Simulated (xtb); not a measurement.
C$_{4}$H$_{12}$Cl$_{2}$In$_{2}$, singlet, geometry from GFN2-xTB (such geometries of metal compounds can be far from the true shape); GFN1-xTB (xtb).

xtb was given this input:
```
$ xtb mol.xyz --gfn 1 --hess --json

# file mol.xyz
20

In     1.89096185    -0.00488141     0.01005390
In    -1.88991289     0.00471169    -0.00913593
Cl     0.00410122     1.69139613    -0.00408697
C      2.47677486    -0.00824460     2.15225982
H      2.94577769    -0.95734626     2.40256904
H      1.57316766     0.12374686     2.74483768
H      3.16930646     0.80615790     2.35207604
C      2.50488766    -0.00435761    -2.12423975
H      3.15169461    -0.85501649    -2.32650427
H      3.03131128     0.91905587    -2.35557973
H      1.60312686    -0.07573299    -2.72994236
Cl    -0.00379857    -1.69197759    -0.00280492
C     -2.49776464     0.01219372     2.12694905
H     -3.20867488    -0.78853406     2.31713529
H     -2.95032858     0.96996773     2.37470186
H     -1.60349268    -0.13934638     2.72897735
C     -2.48952997     0.00220526    -2.14725077
H     -3.01495375    -0.92128757    -2.38064291
H     -1.58452721     0.07296042    -2.74812521
H     -3.13515913     0.85279603    -2.35363062
```

Task: What does xtb print? Leave out banner, timings and long lists.

Result: 
```
   ID    Z sym.   atoms
    1   49 In     1, 2
    2   17 Cl     3, 12
    3    6 C      4, 8, 13, 17
    4    1 H      5-7, 9-11, 14-16, 18-20

           -------------------------------------------------
          |                Calculation Setup                |
           -------------------------------------------------

           -------------------------------------------------
          |                 G F N 1 - x T B                 |
           -------------------------------------------------

          ...................................................
          :                      SETUP                      :
          :.................................................:
          :  # basis functions                  80          :
          :  # atomic orbitals                  76          :
          :  # shells                           44          :
          :  # electrons                        48          :
          :  # halogen bonds                     0          :
          :  max. iterations                   250          :
          :  Hamiltonian                  GFN1-xTB          :
          :  restarted?                      false          :
          :  GBSA solvation                  false          :
          :  PC potential                    false          :
          :  electronic temp.          300.0000000     K    :
          :  accuracy                    1.0000000          :
          :  -> integral cutoff          0.2500000E+02      :
          :  -> integral neglect         0.1000000E-07      :
          :  -> SCF convergence          0.1000000E-05 Eh   :
          :  -> wf. convergence          0.2000000E-04 e    :
          :  Broyden damping             0.4000000          :
          :  net charge                          0          :
          :  unpaired electrons                  0          :
          ...................................................

 iter      E             dE          RMSdq      gap      omega  full diag
   1    -26.7675346 -0.267675E+02  0.682E+00    4.11       0.0  T
   2    -26.7789605 -0.114259E-01  0.416E+00    4.16       1.0  T
   3    -26.7794649 -0.504472E-03  0.442E-01    4.19       1.0  T
   4    -26.7804028 -0.937904E-03  0.113E-01    4.16       1.0  T
   5    -26.7805321 -0.129247E-03  0.561E-02    4.17       1.0  T
   6    -26.7805500 -0.179535E-04  0.389E-03    4.17       5.7  T
   7    -26.7805501 -0.738078E-07  0.401E-04    4.17      55.7  T
   8    -26.7805501 -0.230884E-08  0.176E-04    4.17     127.4  T
   9    -26.7805501 -0.221288E-09  0.713E-05    4.17     313.8  T

   *** convergence criteria satisfied after 9 iterations ***

         :::::::::::::::::::::::::::::::::::::::::::::::::::::
         ::                     SUMMARY                     ::
         :::::::::::::::::::::::::::::::::::::::::::::::::::::
         :: total energy             -26.561312647363 Eh    ::
         :: gradient norm              0.017147777261 Eh/a0 ::
         :: HOMO-LUMO gap              4.170456711594 eV    ::
         ::.................................................::
         :: SCC energy               -26.780550122349 Eh    ::
         :: -> electrostatic           0.009327027278 Eh    ::
         :: repulsion energy           0.229050949664 Eh    ::
         :: dispersion energy         -0.009813474678 Eh    ::
         :: halogen bond corr.         0.000000000000 Eh    ::
         :: add. restraining           0.000000000000 Eh    ::
         :: total charge               0.000000000000 e     ::
         :::::::::::::::::::::::::::::::::::::::::::::::::::::

           -------------------------------------------------
          |                Numerical Hessian                |
           -------------------------------------------------
step length          :   0.00500
SCC accuracy         :   0.30000
Hessian scale factor :   1.00000
frozen atoms in %    :   0.00000    0
[...]
          :.................................................:

    mode    ω/cm⁻¹     T·S(HO)/kcal·mol⁻¹    T·S(FR)/kcal·mol⁻¹   T·S(vib)
   ------------------------------------------------------------------------
       1     15.53    -2.12783 (  0.92%)    -1.40268 ( 99.08%)    -1.40937
       2     54.04    -1.39056 ( 57.70%)    -1.03348 ( 42.30%)    -1.23951
       3     60.04    -1.32852 ( 67.52%)    -1.00227 ( 32.48%)    -1.22256
       4     65.64    -1.27607 ( 74.82%)    -0.97585 ( 25.18%)    -1.20046
       5     71.42    -1.22652 ( 80.63%)    -0.95085 ( 19.37%)    -1.17313
       6     83.50    -1.13501 ( 88.61%)    -0.90457 ( 11.39%)    -1.10876
       7     84.48    -1.12820 ( 89.07%)    -0.90112 ( 10.93%)    -1.10339
       8     84.68    -1.12680 ( 89.16%)    -0.90041 ( 10.84%)    -1.10227
       9     95.09    -1.05920 ( 92.90%)    -0.86609 (  7.10%)    -1.04548
      10    101.04    -1.02387 ( 94.34%)    -0.84809 (  5.66%)    -1.01393
      11    103.20    -1.01162 ( 94.78%)    -0.84184 (  5.22%)    -1.00275
      12    103.66    -1.00905 ( 94.86%)    -0.84053 (  5.14%)    -1.00040
      13    106.00    -0.99607 ( 95.28%)    -0.83390 (  4.72%)    -0.98842
      14    118.06    -0.93378 ( 96.88%)    -0.80200 (  3.12%)    -0.92967
      15    210.32    -0.60850 ( 99.68%)    -0.63095 (  0.32%)    -0.60857
      16    224.06    -0.57425 ( 99.75%)    -0.61220 (  0.25%)    -0.57434
      17    239.10    -0.53952 ( 99.81%)    -0.59295 (  0.19%)    -0.53962
      18    241.73    -0.53371 ( 99.82%)    -0.58971 (  0.18%)    -0.53382
   ------------------------------------------------------------------------

   temp. (K)  partition function   enthalpy   heat capacity  entropy
                                   cal/mol     cal/K/mol   cal/K/mol   J/K/mol
 298.15  VIB  0.239E+09             9403.214     45.733     65.742
         ROT  0.125E+07              888.752      2.981     30.878
         INT  0.298E+15            10291.966     48.714     96.620
         TR   0.663E+28             1481.254      4.968     43.522
         TOT                       11773.2201    53.6823   140.1425   586.3561

       T/K    H(0)-H(T)+PV         H(T)/Eh          T*S/Eh         G(T)/Eh
   ------------------------------------------------------------------------
    298.15    0.187618E-01    0.160804E+00    0.665862E-01    0.942175E-01
   ------------------------------------------------------------------------

         :::::::::::::::::::::::::::::::::::::::::::::::::::::
         ::                  THERMODYNAMIC                  ::
         :::::::::::::::::::::::::::::::::::::::::::::::::::::
         :: total free energy         -26.467095125426 Eh   ::
         ::.................................................::
         :: total energy              -26.561312647379 Eh   ::
         :: zero point energy           0.142041908469 Eh   ::
         :: G(RRHO) w/o ZPVE           -0.047824386517 Eh   ::
         :: G(RRHO) contrib.            0.094217521953 Eh   ::
         :::::::::::::::::::::::::::::::::::::::::::::::::::::
imag cut-off (cm-1) :    5.00
 found            1  significant imaginary frequency
 writing imag mode distorted coords to xtbhess.xyz
 for further optimization.

           -------------------------------------------------
          | TOTAL ENERGY              -26.561312647379 Eh   |
          | TOTAL ENTHALPY            -26.400508918426 Eh   |
          | TOTAL FREE ENERGY         -26.467095125426 Eh   |
          | GRADIENT NORM               0.017147790770 Eh/α |
          | HOMO-LUMO GAP               4.170455458716 eV   |
           -------------------------------------------------
########################################################################
[WARNING] Runtime exception occurred
-1- hessian_numhess: Hessian on incompletely optimized geometry!
########################################################################

normal termination of xtb
```
